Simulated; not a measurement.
Program: an electronic-structure code.

The input (input.yaml):

```yaml
crystal:
  lattice:
    - [7.398, 0.0, 0.0]
    - [-3.699, 6.406856, 0.0]
    - [0.0, 0.0, 11.0]
  atoms:
    - { symbol: C, position: [0.01224038, 0.01442909, 0.07230083] }
    - { symbol: C, position: [0.23412699, 0.12547549, 0.07234701] }
    - { symbol: C, position: [0.01093039, 0.34865685, 0.07223858] }
    - { symbol: C, position: [0.23561761, 0.46107097, 0.07224774] }
    - { symbol: C, position: [0.01321207, 0.68335182, 0.07211872] }
    - { symbol: C, position: [0.23323842, 0.79318765, 0.07190379] }
    - { symbol: C, position: [0.34427327, 0.01531994, 0.07207304] }
    - { symbol: C, position: [0.5692427, 0.12777717, 0.07189442] }
    - { symbol: C, position: [0.34663713, 0.3502195, 0.07232028] }
    - { symbol: C, position: [0.56667086, 0.46018975, 0.07224699] }
    - { symbol: C, position: [0.34575755, 0.68105428, 0.07208989] }
    - { symbol: C, position: [0.56755181, 0.79195633, 0.07214642] }
    - { symbol: C, position: [0.68003534, 0.01673683, 0.07203613] }
    - { symbol: C, position: [0.89995483, 0.12682445, 0.07221161] }
    - { symbol: C, position: [0.67907363, 0.34783391, 0.07210622] }
    - { symbol: C, position: [0.90094661, 0.45867395, 0.07217611] }
    - { symbol: C, position: [0.6775305, 0.68199639, 0.07225433] }
    - { symbol: C, position: [0.90225985, 0.794327, 0.07221309] }
    - { symbol: O, position: [0.39713285, -0.09414278, 0.34378343] }
    - { symbol: H, position: [0.47696728, 0.02715743, 0.39503936] }
    - { symbol: H, position: [0.35843172, -0.04122851, 0.27316132] }
basis:
  ecutwfc: 420.0
kpoints:
  mp_grid: { grid: [2, 2, 1] }
hamiltonian:
  xc: lda
scf:
  occupations: { method: gaussian, width: 0.02 }
  lower_state_search: "off"
  max_iter: 62
neb:
  images: 3
  f_tol: 0.2
  max_iterations: 8
  order_check: false
  final_atoms:
    - { symbol: C, position: [-0.0056318, -0.014102, 0.07330254] }
    - { symbol: C, position: [0.21572419, 0.09685887, 0.07634869] }
    - { symbol: C, position: [-0.00493629, 0.31721925, 0.08256712] }
    - { symbol: C, position: [0.21349815, 0.42413063, 0.0874998] }
    - { symbol: C, position: [-0.00653136, 0.65267494, 0.07684705] }
    - { symbol: C, position: [0.21568294, 0.76790037, 0.08395868] }
    - { symbol: C, position: [0.32344822, -0.01781424, 0.08374225] }
    - { symbol: C, position: [0.54953549, 0.09565087, 0.12045572] }
    - { symbol: C, position: [0.3251061, 0.31716634, 0.08237576] }
    - { symbol: C, position: [0.55271266, 0.43211897, 0.08297107] }
    - { symbol: C, position: [0.32794476, 0.65304841, 0.11344813] }
    - { symbol: C, position: [0.55532237, 0.7681304, 0.08451874] }
    - { symbol: C, position: [0.66221048, -0.01777209, 0.08437895] }
    - { symbol: C, position: [0.88415953, 0.09693812, 0.07670887] }
    - { symbol: C, position: [0.6639244, 0.3244927, 0.08882338] }
    - { symbol: C, position: [0.8826587, 0.43216528, 0.08313747] }
    - { symbol: C, position: [0.66233396, 0.65281496, 0.07697643] }
    - { symbol: C, position: [0.88348959, 0.76409165, 0.07353047] }
    - { symbol: O, position: [0.55110497, 0.08344339, 0.25253738] }
    - { symbol: H, position: [0.33021842, -0.3414156, 0.21553603] }
    - { symbol: H, position: [0.47961733, 0.15464073, 0.28397183] }
  n_images: 5
```

Command:

```bash
$ dft run input.yaml --threads 1 --pin off --max-ram 3072MiB --backend cpu --events-out ev --progress --plain --runs-dir out
```

Does this input run?

The input was rejected before any iteration.

```
Error: YAML parse error: error: line 65 column 3: unknown field `n_images`, expected one of images, spring, climbing, order_check, relax_end_points, f_tol, exx_force_gate, max_iterations, max_displacement, density_extrapolation, optimiser, initial_path, freeze_fraction, magnetization_jump, magnetization_bend, levels_near_fermi, parallel_images, constraints, final_atoms
  --> <input>:65:3
   |
63 |     - { symbol: H, position: [0.33021842, -0.3414156, 0.21553603] }
64 |     - { symbol: H, position: [0.47961733, 0.15464073, 0.28397183] }
65 |   n_images: 5
   |   ^ unknown field `n_images`, expected one of images, spring, climbing, order_check, relax_end_points, f_tol, exx_force_gate, max_iterations, max_displacement, density_extrapolation, optimiser, initial_path, freeze_fraction, magnetization_jump, magnetization_bend, levels_near_fermi, parallel_images, constraints, final_atoms
66 | checkpoint: { write: ck, compress: false, write_wavefunctions: fals…
```

Run time: the LDA path search behind this (21 atoms in its input) lasted 0.08 s of wall time on one thread of Intel Xeon at 2.5 GHz (Skylake/Cascade Lake). The host was shared, and the program was a development build.
